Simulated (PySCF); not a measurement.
Al2(mu-H)2(H)4 (Al₂H₆), SMILES [AlH3].[AlH3] (of the two monomers; the molecule is their bridged dimer), neutral, multiplicity 1. Geometry: PBE0-D3(BJ)/def2-TZVP. The isomer is the one that the SMILES or the coordinates give; other isomers of the formula were not compared.

All values below come from PBE0-D3(BJ)/def2-TZVP run with PySCF.

Harmonic wavenumbers (cm⁻¹): 199, 377, 416, 461, 482, 624, 700, 737, 742, 821, 1304, 1412, 1478, 1525, 1950, 1956, 1966, 1973. Rotational constants (GHz): 46.69, 4.607, 4.390; symmetry number 4.

Question: Work out the zero-point energy and the ideal-gas rigid-rotor harmonic-oscillator thermochemistry at 298.15 K and 1 atm.

Answer: ZPE = ½ Σ hcν = ½ × 19123 cm⁻¹ = 114.38 kJ/mol. H − E(el) = 130.17 kJ/mol. Entropy in J/(mol K): translation 159.81, rotation 86.16, vibration 29.59, total 275.56. G − E(el) = 48.02 kJ/mol. Cp = 82.68 J/(mol K).
